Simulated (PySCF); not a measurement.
Isomers of C7H6N2, one GFN2-xTB conformer each. Single-point energies are computed at PBE0/pcSseg-1 (PySCF, gas phase, no added dispersion term), electronic only.

```json
{"SMILES": "c1ccn2ccnc2c1", "GFN2-xTB relative energy (kJ/mol)": "0.0"}
{"SMILES": "[H]/N=C/C=C=C/C=C\\C#N", "GFN2-xTB relative energy (kJ/mol)": "448.9"}
{"SMILES": "C#Cc1cnncc1C", "GFN2-xTB relative energy (kJ/mol)": "294.3"}
{"SMILES": "CC#Cc1cccnn1", "GFN2-xTB relative energy (kJ/mol)": "288.9"}
{"SMILES": "c1ccc2[nH]ncc2c1", "GFN2-xTB relative energy (kJ/mol)": "56.9"}
```

Conformers: `[H]/[N:9]=[CH:8]/[CH:7]=[C:6]=[CH:5]/[CH:4]=[CH:3]\[C:2]#[N:1]` with C3–C4–C5–C6 -178°, C6–C7–C8–N9 -179°.

Question: What does PBE0/pcSseg-1 give for the same structures?

Answer: 
```
               SMILES  PBE0/pcSseg-1 E (Eh)  PBE0/pcSseg-1 (kJ/mol)  GFN2-xTB (kJ/mol)  point group
        c1ccn2ccnc2c1            -379.36432                     0.0                0.0           Cs
     c1ccc2[nH]ncc2c1            -379.36008                    11.1               56.9           Cs
         CC#Cc1cccnn1            -379.25809                   278.9              288.9      near Cs
         C#Cc1cnncc1C            -379.25531                   286.2              294.3           Cs
[H]/N=C/C=C=C/C=C\C#N            -379.24966                   301.0              448.9           C1
```

Both levels put the same isomer lowest; measured from each level's own lowest isomer, the values differ by up to 147.9 kJ/mol ([H]/N=C/C=C=C/C=C\C#N: 448.9 against 301.0). As drawn, the lowest has an aromatic ring, which the highest lacks; the highest has a C≡N group, cumulated double bonds and a C=N bond, which the lowest lacks. Neighbours about 10 kJ/mol apart or less (CC#Cc1cccnn1 and C#Cc1cnncc1C) can change places with a better method, another conformer or zero-point energy.

Question: Which frontier levels, dipoles and rotational constants go with these structures?

Answer: 
```
               SMILES  HOMO (eV, PBE0/pcSseg-1)  LUMO (eV)  dipole (D)       A, B, C (MHz)
        c1ccn2ccnc2c1                     -6.21      -1.05        3.37    4066, 1755, 1226
     c1ccc2[nH]ncc2c1                     -6.57      -0.88        1.71    4017, 1662, 1175
         CC#Cc1cccnn1                     -6.60      -1.46        4.23  5854, 864.2, 756.6
         C#Cc1cnncc1C                     -6.72      -1.99        4.72    2988, 1527, 1017
[H]/N=C/C=C=C/C=C\C#N                     -7.52      -2.23        3.51  6764, 531.5, 512.6
```

Time and hardware: 5 timed runs behind this (PBE0/pcSseg-1 NMR shielding; inputs of 15 atoms) took 26 to 55 s of wall time each (median 32 s), on one thread of Arm Neoverse N1 or Arm Neoverse V1 (where recorded). Some hosts were shared with other jobs, which can slow a run.
